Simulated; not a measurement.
The numbers below are computed, except where a source is named.
Exchange energies: the exact (Fock) value of the Kohn-Sham orbitals and density-functional approximations, as 100 (|E| - |E exact|)/|E exact|, negative where the magnitude is too small. Species: Cm+ [Rn] 5f7 7s2; N3+ [He] 2s2; Rn [Rn]; Bi79+ [He] 2s2; P [Ne] 3s2 3p3. Code: a radial shooting solver on a logarithmic mesh with Libxc functionals. Model: non-relativistic Kohn-Sham, PBE, spin-polarised, spherical densities, point nucleus. Every spin shell is full or empty, so the densities are truly spherical. Functionals are evaluated on that one density, not self-consistently.

functional            Cm+       N3+        Rn     Bi79+         P
exact (hartree)  -462.192  -5.12570  -387.363  -67.3952  -22.6052
LDA                 -3.50    -12.75     -3.72    -12.35     -8.08
PBE                 -0.33     -0.94     -0.38     -0.88     -0.52
PBEsol              -1.67     -5.24     -1.79     -5.08     -3.52
PW91                +0.04     -0.61     0.00     -0.56     -0.11
OPTX                +2.10     0.00     +1.93     0.00     +0.03
WC                  -0.57     -2.99     -0.64     -2.86     -1.61
G96                 +0.47     -0.12     +0.43     -0.01     +0.07
EV93                -0.55     +4.58     -0.58     +4.31     +1.35
TPSS                -0.47     +0.52     -0.48     +0.59     +0.25
revTPSS             -0.89     +0.31     -0.93     +0.35     -0.42
r2SCAN              -0.23     -0.42     -0.22     -0.58     +0.04
MS2                 -0.68     +0.57     -0.70     +0.54     +0.14
MVS                 +0.03     -0.59     +0.04     -0.83     -0.19

Time and hardware: 5 timed runs behind this took 0.05 to 0.24 s of wall time each (median 0.1 s), on one thread (processor not recorded).
